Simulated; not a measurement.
Species: Al12N+, charge 1, multiplicity 1, gas phase. Level: PBE0-D3(BJ)/def2-SVPD // B3LYP-D3(BJ)/def2-SVP. The geometry has Ih symmetry (within 0.05 Å) and had no frequency check at the DFT level, so a distortion to lower symmetry isn't ruled out. 1 Ha = 27.2114 eV.

| state (all at the geometry of the parent) | total energy (Ha) |
|---|---|
| parent, N electrons | -2961.56862 |
| N − 1 electrons | -2961.19680 |
| N + 1 electrons | -2961.76818 |

Question: Work out the vertical ionisation energy, the vertical electron affinity, and from them the chemical potential μ = −(IE + EA)/2, the hardness η = IE − EA and the electrophilicity μ²/(2η).

Answer: IE = E(N − 1) − E(N) = 0.37182 Ha = 10.12 eV. EA = E(N) − E(N + 1) = 0.19956 Ha = 5.43 eV. Both are measured against an electron at rest far away. Fundamental gap IE − EA = 4.69 eV. μ = −(10.12 + 5.43)/2 = -7.77 eV. η = 4.69 eV. μ²/(2η) = 6.44 eV.
